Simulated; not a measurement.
Values are calculated unless marked as measured or tabulated.
Species: Es II. Configuration: [Xe] 4f14 5d10 5f12 6s1 6p6 7s1 (not the ground configuration).

Level of theory: Dirac Kohn-Sham, PBEsol, spin-unpolarised, spherical densities, point nucleus; open shells fill j = l - 1/2 first (a radial shooting solver on a logarithmic mesh with Libxc functionals).

Energy parts (eV):
part                       energy
total                  -925102.00
kinetic                1190432.46
electron-nucleus      -2441542.39
Hartree                 340768.61
exchange-correlation    -14760.69

Orbitals (lengths in bohr, moments of r in powers of bohr):
[
 {"orbital": "1s1/2", "occ.": "2", "eigenvalue (eV)": "-138935.4", "<1/r>": "141.9", "<r^4>": "1.304e-07", "<r^2>": "0.0002105", "small-component weight": "1.52e-01"},
 {"orbital": "2s1/2", "occ.": "2", "eigenvalue (eV)": "-26701.02", "<1/r>": "36.47", "<r^4>": "0.00001701", "<r^2>": "0.003064", "small-component weight": "3.64e-02"},
 {"orbital": "2p1/2", "occ.": "2", "eigenvalue (eV)": "-25792.90", "<1/r>": "36.28", "<r^4>": "9.518e-06", "<r^2>": "0.002076", "small-component weight": "3.65e-02"},
 {"orbital": "2p3/2", "occ.": "4", "eigenvalue (eV)": "-20237.86", "<1/r>": "24.82", "<r^4>": "0.00002061", "<r^2>": "0.003234", "small-component weight": "2.98e-02"},
 {"orbital": "3s1/2", "occ.": "2", "eigenvalue (eV)": "-6896.017", "<1/r>": "13.11", "<r^4>": "0.0006049", "<r^2>": "0.01991", "small-component weight": "1.26e-02"},
 {"orbital": "3p1/2", "occ.": "2", "eigenvalue (eV)": "-6485.862", "<1/r>": "12.98", "<r^4>": "0.0005067", "<r^2>": "0.01776", "small-component weight": "1.26e-02"},
 {"orbital": "3p3/2", "occ.": "4", "eigenvalue (eV)": "-5181.183", "<1/r>": "9.938", "<r^4>": "0.0008873", "<r^2>": "0.02380", "small-component weight": "1.06e-02"},
 {"orbital": "3d3/2", "occ.": "4", "eigenvalue (eV)": "-4556.285", "<1/r>": "9.844", "<r^4>": "0.0005504", "<r^2>": "0.01769", "small-component weight": "1.05e-02"},
 {"orbital": "3d5/2", "occ.": "6", "eigenvalue (eV)": "-4304.057", "<1/r>": "9.283", "<r^4>": "0.0006425", "<r^2>": "0.01927", "small-component weight": "1.00e-02"},
 {"orbital": "4s1/2", "occ.": "2", "eigenvalue (eV)": "-1832.276", "<1/r>": "5.620", "<r^4>": "0.01185", "<r^2>": "0.09098", "small-component weight": "4.71e-03"},
 {"orbital": "4p1/2", "occ.": "2", "eigenvalue (eV)": "-1644.136", "<1/r>": "5.498", "<r^4>": "0.01186", "<r^2>": "0.08997", "small-component weight": "4.60e-03"},
 {"orbital": "4p3/2", "occ.": "4", "eigenvalue (eV)": "-1291.512", "<1/r>": "4.454", "<r^4>": "0.01950", "<r^2>": "0.1159", "small-component weight": "3.84e-03"},
 {"orbital": "4d3/2", "occ.": "4", "eigenvalue (eV)": "-999.9698", "<1/r>": "4.281", "<r^4>": "0.01959", "<r^2>": "0.1131", "small-component weight": "3.62e-03"},
 {"orbital": "4d5/2", "occ.": "6", "eigenvalue (eV)": "-937.1342", "<1/r>": "4.083", "<r^4>": "0.02234", "<r^2>": "0.1210", "small-component weight": "3.45e-03"},
 {"orbital": "4f5/2", "occ.": "6", "eigenvalue (eV)": "-552.7940", "<1/r>": "3.843", "<r^4>": "0.02108", "<r^2>": "0.1101", "small-component weight": "3.11e-03"},
 {"orbital": "4f7/2", "occ.": "8", "eigenvalue (eV)": "-535.4562", "<1/r>": "3.768", "<r^4>": "0.02244", "<r^2>": "0.1138", "small-component weight": "3.03e-03"},
 {"orbital": "5s1/2", "occ.": "2", "eigenvalue (eV)": "-422.9250", "<1/r>": "2.545", "<r^4>": "0.1954", "<r^2>": "0.3738", "small-component weight": "1.62e-03"},
 {"orbital": "5p1/2", "occ.": "2", "eigenvalue (eV)": "-346.0933", "<1/r>": "2.428", "<r^4>": "0.2273", "<r^2>": "0.3998", "small-component weight": "1.52e-03"},
 {"orbital": "5p3/2", "occ.": "4", "eigenvalue (eV)": "-255.5516", "<1/r>": "2.027", "<r^4>": "0.3803", "<r^2>": "0.5165", "small-component weight": "1.23e-03"},
 {"orbital": "5d3/2", "occ.": "4", "eigenvalue (eV)": "-144.6517", "<1/r>": "1.806", "<r^4>": "0.5958", "<r^2>": "0.6291", "small-component weight": "1.01e-03"},
 {"orbital": "5d5/2", "occ.": "6", "eigenvalue (eV)": "-131.2947", "<1/r>": "1.726", "<r^4>": "0.6940", "<r^2>": "0.6778", "small-component weight": "9.49e-04"},
 {"orbital": "5f5/2", "occ.": "6", "eigenvalue (eV)": "-11.8046", "<1/r>": "1.181", "<r^4>": "6.469", "<r^2>": "1.642", "small-component weight": "4.82e-04"},
 {"orbital": "5f7/2", "occ.": "6", "eigenvalue (eV)": "-10.0564", "<1/r>": "1.139", "<r^4>": "8.256", "<r^2>": "1.805", "small-component weight": "4.53e-04"},
 {"orbital": "6s1/2", "occ.": "1", "eigenvalue (eV)": "-64.6433", "<1/r>": "1.052", "<r^4>": "4.890", "<r^2>": "1.837", "small-component weight": "3.87e-04"},
 {"orbital": "6p1/2", "occ.": "2", "eigenvalue (eV)": "-42.1406", "<1/r>": "0.9282", "<r^4>": "8.080", "<r^2>": "2.314", "small-component weight": "3.06e-04"},
 {"orbital": "6p3/2", "occ.": "4", "eigenvalue (eV)": "-28.4094", "<1/r>": "0.7525", "<r^4>": "16.98", "<r^2>": "3.320", "small-component weight": "2.11e-04"},
 {"orbital": "6d3/2", "occ.": "0", "eigenvalue (eV)": "-6.8910", "<1/r>": "0.4487", "<r^4>": "181.2", "<r^2>": "9.792", "small-component weight": "7.07e-05"},
 {"orbital": "6d5/2", "occ.": "0", "eigenvalue (eV)": "-6.2645", "<1/r>": "0.4168", "<r^4>": "238.4", "<r^2>": "11.25", "small-component weight": "6.03e-05"},
 {"orbital": "7s1/2", "occ.": "1", "eigenvalue (eV)": "-9.5303", "<1/r>": "0.3575", "<r^4>": "288.2", "<r^2>": "13.82", "small-component weight": "4.78e-05"},
 {"orbital": "7p1/2", "occ.": "0", "eigenvalue (eV)": "-5.9499", "<1/r>": "0.2822", "<r^4>": "733.8", "<r^2>": "21.84", "small-component weight": "2.93e-05"},
 {"orbital": "7p3/2", "occ.": "0", "eigenvalue (eV)": "-4.8303", "<1/r>": "0.2401", "<r^4>": "1334", "<r^2>": "29.75", "small-component weight": "2.23e-05"}
]

The highest occupied level is 7s1/2 at -9.530 eV. Summed over all electrons, <r^2> = 68.40 bohr^2, which gives a Langevin (diamagnetic) susceptibility term of -54.2 x 10^-6 cm^3/mol.

The run behind this took 0.25 s on one thread (processor not recorded).
